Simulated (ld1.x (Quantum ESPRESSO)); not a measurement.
## Scattering properties, TM potential for Br (Z = 35)

```
Element                 : bromine (Br)
Generator               : ld1.x (Quantum ESPRESSO) 7.5
Type                    : norm-conserving Troullier–Martins (Kleinman–Bylander form)
Functional              : LDA (PZ)
Relativity              : scalar-relativistic
Frozen core             : [Ar]
Valence charge          : 17
Reference configuration : 3d10 4s2 4p4 (charge +1)
Partial waves           : 4s (bound): rc 1.10 bohr; 4p (bound): rc 1.70 bohr; 3d (bound): rc 0.70 bohr
Local potential         : the d channel
Core correction         : Bessel-smoothed model core inside 0.70 bohr
```

The phase is arctan(r·u′/u) with u = r·R(r), unwrapped; energies in Ry, scanned from -8 to 5 Ry. A pole is an energy at which the radial function vanishes at the test radius. The pseudo phase is shifted by a multiple of π to meet the all-electron one at the reference energy, and phase errors are pseudo minus all-electron; the curves can meet again beyond the range given. Levels narrower than the energy grid can be missing from the lists of poles.

**Question.** For each channel, where are the poles, and over which energies does the pseudopotential scatter like the atom?

**Answer.**

```
channel  radius (bohr)  reference energy (Ry)  poles, all-electron  poles, pseudo  unbroken range about the reference energy with phases within 0.05 rad  phase error 1 Ry above the reference energy (rad)
      s           1.85                  -2.25                 0.35    -0.23, 1.69                                                             below -0.3                                             -0.010
      p           1.85                  -1.30                 2.15           1.97                                                              below 4.3                                             -0.003
      d           1.85                  -5.75                -5.70          -5.70                                                        the whole range                                             +0.000
```

Note: ghost states, extra bound levels that the all-electron valence spectrum of the same l lacks: s at -708.7 eV, p at -452.0 eV. A true bound ghost makes a file unfit for plane-wave use.

Phases in the d channel:

```tsv
E (Ry)	all-electron	pseudo
-8.00	1.363	1.363
-7.52	1.354	1.354
-7.04	1.342	1.342
-6.56	1.323	1.323
-6.08	1.267	1.267
-5.60	-1.696	-1.696
-5.12	-1.789	-1.789
-4.64	-1.817	-1.816
-4.16	-1.838	-1.838
-3.68	-1.860	-1.860
-3.20	-1.885	-1.885
-2.72	-1.915	-1.914
-2.24	-1.952	-1.952
-1.76	-2.001	-2.000
-1.28	-2.069	-2.067
-0.80	-2.168	-2.164
-0.32	-2.325	-2.317
0.16	-2.594	-2.578
0.64	-3.051	-3.022
1.12	-3.618	-3.584
1.60	-4.035	-4.010
2.08	-4.276	-4.259
2.56	-4.420	-4.407
3.04	-4.513	-4.503
3.52	-4.578	-4.569
4.00	-4.628	-4.619
4.48	-4.667	-4.659
4.96	-4.700	-4.692
```

Run time: the calculation behind this needed 2.4 s on one thread (processor not recorded).
